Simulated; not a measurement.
The same group exchange along the group F, Br, I.

Calculated with an electronic-structure code (gas phase, PBE0-D4/def2-TZVP geometries, no zero-point term in ΔE). CCSD(T)/CBS is the MP2 limit (def2-TZVPP, def2-QZVPP) plus CCSD(T) − MP2 in def2-TZVPP, frozen cores. Functionals use def2-TZVPP. Elements past krypton have def2 core potentials. For Br, I outer-core shells are correlated without core-valence functions, which leaves a few kJ/mol of doubt a bond. Scalar relativity is left out up to krypton. One conformer a species, not always the lowest.

| reaction | r2SCAN-D4 (kcal/mol) | CCSD(T)/CBS(def2) (kcal/mol) |
| --- | --- | --- |
| `C=C(F)BC` + `CB[SiH3]` → `CBB(C)[SiH3]` + `C=CF` | 5.0 | 6.7 |
| `C=C(Br)BC` + `CB[SiH3]` → `CBB(C)[SiH3]` + `C=CBr` | 6.7 | 9.0 |
| `C=C(I)BC` + `CB[SiH3]` → `CBB(C)[SiH3]` + `C=CI` | 6.7 | 9.1 |

Largest T1 diagnostic: 0.013, for `CBB(C)[SiH3]`.

Wall times of runs on species here: PBE0-D4/def2-TZVP vibrational analysis (6 runs), 29 s to 2.3 min each. They ran on 2 to 4 threads of various AMD EPYC, Arm Neoverse and Intel Xeon processors (where recorded). Some shared hosts; development build.
